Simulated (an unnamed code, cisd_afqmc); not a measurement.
Species: KCl, charge 0, singlet. KCl (SMILES [Cl][K]).
B3LYP-D3(BJ)/def2-TZVP minimum from the unnamed code:
```
K
Cl 1 2.7015
```
Charge 0, spin multiplicity 1.

Total energies in def2-TZVPP, 8 correlated electrons, 14 frozen orbitals. UHF or UKS for unpaired electrons; spin-orbit terms are left out. Cores are frozen in correlated methods (noble-gas shells, and filled d and f shells in the p block). No relativity. AFQMC/CISD: phaseless, guided by CISD from CCSD amplitudes; bars are statistical, one sigma. Outlying blocks are dropped, and bars are widened where a walk drifts. Over all cases where full CI ran beside it in this data, AFQMC minus full CI had a median of +0.1 mEh and passed +0.4 mEh in a tenth of the cases.

```csv
method,program,energy (Eh),minus CCSDTQ (mEh)
HF,unnamed code,-1058.74708,225.11
MP2,unnamed code,-1058.94709,25.10
CCSD,unnamed code,-1058.96354,8.65
CCSD(T),unnamed code,-1058.97146,0.72
CCSDT(Q),unnamed code,-1058.97218,0.01
CCSDTQ,unnamed code,-1058.97219,0.00
AFQMC/CISD,cisd_afqmc,-1058.9720 ± 0.0003,0.2 ± 0.3
```

Rough core times of the unnamed code's runs on a shared machine: CCSD(T) under 20 s, CCSDT(Q) under 20 s, CCSDTQ 9 min.
